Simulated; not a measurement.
The numbers below are computed, except where a source is named.
Sm46+, configuration [Ne] 3s1 3p4 4f1 (not the ground configuration). Level of theory: scalar-relativistic Kohn-Sham, PBE, spin-polarised, spherical densities, point nucleus; open shells are filled with parallel spins first (spin-orbit coupling, left out, can overturn this in heavy ions) (a radial shooting solver on a logarithmic mesh with Libxc functionals).

Local quantities along the radius. ELF = 1/(1 + alpha^2) is the electron localisation function; alpha = (tau - tau_W)/tau_unif compares the Pauli kinetic energy density with that of the uniform gas (summed over spins); s = |grad rho|/(2 (3 pi^2)^(1/3) rho^(4/3)) is the reduced gradient. tau is taken from the large components.

r (bohr)	ELF	alpha	s
0.001287	0.999	0.02363	0.7421
0.001624	0.999	0.02455	0.6742
0.002048	0.999	0.02607	0.6230
0.002562	0.999	0.02832	0.5870
0.00323	0.999	0.03180	0.5621
0.004074	0.999	0.03705	0.5485
0.005138	0.998	0.04512	0.5458
0.006479	0.997	0.05795	0.5541
0.008171	0.994	0.07934	0.5739
0.01031	0.986	0.1172	0.6061
0.013	0.966	0.1885	0.6501
0.01639	0.902	0.3303	0.6997
0.0205	0.737	0.5976	0.7314
0.02586	0.476	1.049	0.6950
0.03261	0.334	1.414	0.5402
0.04113	0.400	1.226	0.3601
0.05186	0.620	0.7833	0.3117
0.06541	0.788	0.5181	0.3972
0.08249	0.821	0.4672	0.5698
0.104	0.638	0.7526	0.7961
0.1312	0.230	1.829	0.8381
0.1641	0.248	1.743	0.4547
0.207	0.620	0.7833	0.4310
0.261	0.667	0.7072	0.7717
0.3292	0.325	1.442	1.314
0.4151	0.061	3.938	2.059
0.5236	0.012	9.059	3.264
0.6603	0.002	22.08	6.663
0.8327	0.000	87.38	18.46
1.05	0.000	703.3	71.61

On this mesh the ELF has minima near r = 0.033, 0.15 bohr, which separate the shells, and maxima near 0.073 (0.82), 0.23 (0.70).

Self-consistent cycle (total energy in hartree, residual of the potential): 1: -8342.075788, 8e+01; 2: -8352.761826, 5e+01; 3: -8361.109900, 3e-01; 4: -8361.140235, 2e-01; 5: -8361.135264, 7e-03; 6: -8361.135401, 3e-05; 7: -8361.135402, 6e-06; 8: -8361.135403, 3e-06; 9: -8361.135403, 2e-06; 10: -8361.135403, 8e-07; 11: -8361.135403, 5e-07; 12: -8361.135403, 6e-09.

Run time: the calculation behind this took 0.13 s on one thread of Arm Neoverse V2. The host was shared with other jobs, which can slow a run.
